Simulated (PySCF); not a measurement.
A mixed set of molecules. The calculation used TDDFT B3LYP/def2-SVPD, vertical, gas phase, core orbitals frozen in the response in PySCF. Geometries: GFN2-xTB; one conformer of each isolated species. Triplets are in the Tamm–Dancoff approximation. 'Strongest' means the level of largest summed f among the lowest 8 singlets; it needn't be the same kind of state in each. Ions are computed without counter-ions or solvent.

Problem. Rank by computed lowest singlet excitation energy, lowest first.
A. `C=Cc1nnc(C)[nH]1`
B. `c1(S[SiH3])[n+](csc1)C`
C. `[SiH](Cl)(C=C=C)Cl`
D. `N#Cc1cc(F)pcn1`

Solution. D (3.46 eV), B (3.73 eV), A (4.48 eV), C (5.34 eV).

```csv
SMILES,S1 (eV),f (strongest),α (au),strongest (eV),first f ≥ 0.01 (nm),LUMO (eV),S1 mainly
N#Cc1cc(F)pcn1,3.46,0.31,95.9,4.68,265,-3.31,H→L (99%)
C[n+]1cscc1S[SiH3],3.73,0.22,113.8,5.51,332,-6.40,H→L (98%)
C=Cc1nnc(C)[nH]1,4.48,0.43,84.3,5.01,247,-1.25,H-1→L (99%)
C=C=C[SiH](Cl)Cl,5.34,0.26,90.7,7.03,188,-0.96,H→L (96%)
```

H and L stand for HOMO and LUMO.

- `N#Cc1cc(F)pcn1`: Löwdin shares by element: HOMO nitrogen 50% or more, phosphorus 21%, carbon 17% or more; LUMO carbon 38% or more, phosphorus 30% (atoms not listed hold the other 32%).
- `C[n+]1cscc1S[SiH3]`: Löwdin shares by element: HOMO sulfur 50% or more, carbon 33% or more (atoms not listed hold the other 18%); LUMO carbon 44% or more, sulfur 27% or more, nitrogen 19%.
- `C=Cc1nnc(C)[nH]1`: Löwdin shares by element: HOMO carbon 33% or more, nitrogen 29% or more (atoms not listed hold the other 37%); LUMO carbon 60% or more, nitrogen 12% or more (atoms not listed hold the other 28%).
- `C=C=C[SiH](Cl)Cl`: Löwdin shares by element: HOMO carbon 77%, silicon 5% (atoms not listed hold the other 18%); LUMO carbon 59%, silicon 14% (atoms not listed hold the other 27%).

Cost: 4 timed runs behind this (TDDFT B3LYP/def2-SVPD; inputs of 10 to 16 atoms) needed 41 to 88 s of wall time each, on one thread of Arm Neoverse N1 (where recorded). Some hosts were shared with other jobs, which can slow a run.
